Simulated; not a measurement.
The berkelium ion Bk71+, configuration [Ar] 3d8.

Calculated with a radial shooting solver on a logarithmic mesh with Libxc functionals: Dirac Kohn-Sham, PBE, spin-unpolarised, spherical densities, point nucleus; open shells are shared between the two j in proportion to 2j + 1.

Energy parts (hartree):
| part | energy |
|---|---|
| total | -27118.5345 |
| kinetic | 35457.9492 |
| electron-nucleus | -65794.2367 |
| Hartree | 3548.2596 |
| exchange-correlation | -330.5066 |

Orbitals (lengths in bohr, moments of r in powers of bohr; <r^-3> diverges for s and p1/2; r(max) is where P^2 peaks; r(90%) holds 90 % of the orbital's charge):
orbital	occ.	eigenvalue (hartree)	<r^-3>	<r^2>	r(max)	r(90%)	small-component weight
1s1/2	2	-5042.227	-	0.0002238	0.007331	0.0234	1.45e-01
2s1/2	2	-1110.628	-	0.003246	0.04455	0.0822	3.47e-02
2p1/2	2	-1079.982	-	0.002209	0.03130	0.0709	3.48e-02
2p3/2	4	-894.6624	43320	0.003349	0.04086	0.0852	2.88e-02
3s1/2	2	-409.6849	-	0.02006	0.1244	0.195	1.27e-02
3p1/2	2	-396.7094	-	0.01781	0.1146	0.186	1.26e-02
3p3/2	4	-350.4321	11890	0.02304	0.1325	0.210	1.09e-02
3d3/2	3.2	-331.9595	2144	0.01690	0.1008	0.186	1.07e-02
3d5/2	4.8	-322.5879	1601	0.01824	0.1055	0.192	1.03e-02
4s1/2	0	-207.9992	-	0.07475	0.2578	0.365	6.10e-03
4p1/2	0	-202.3248	-	0.07179	0.2512	0.360	6.02e-03
4p3/2	0	-185.3087	4576	0.08601	0.2777	0.392	5.47e-03

The highest occupied level is 3d5/2 at -8778.1 eV. For comparison, the ionisation energy in NIST's Atomic Spectra Database is 8850 eV (theoretical). In exact Kohn-Sham theory the highest level is minus the ionisation energy, but local and semilocal functionals leave it too shallow, through self-interaction and a potential that decays too fast; potentials with the right tail come closer. Summed over all electrons, <r^2> = 0.3343 bohr^2, which gives a Langevin (diamagnetic) susceptibility term of -0.265 x 10^-6 cm^3/mol. The density falls to 0.001 e/bohr^3 at r = 0.47 bohr.

Beside tabulated values, note that spin-unpolarised runs miss the spin-polarisation part of the exchange energy of open shells.

The run behind this needed 0.07 s of wall time on one thread (processor not recorded).
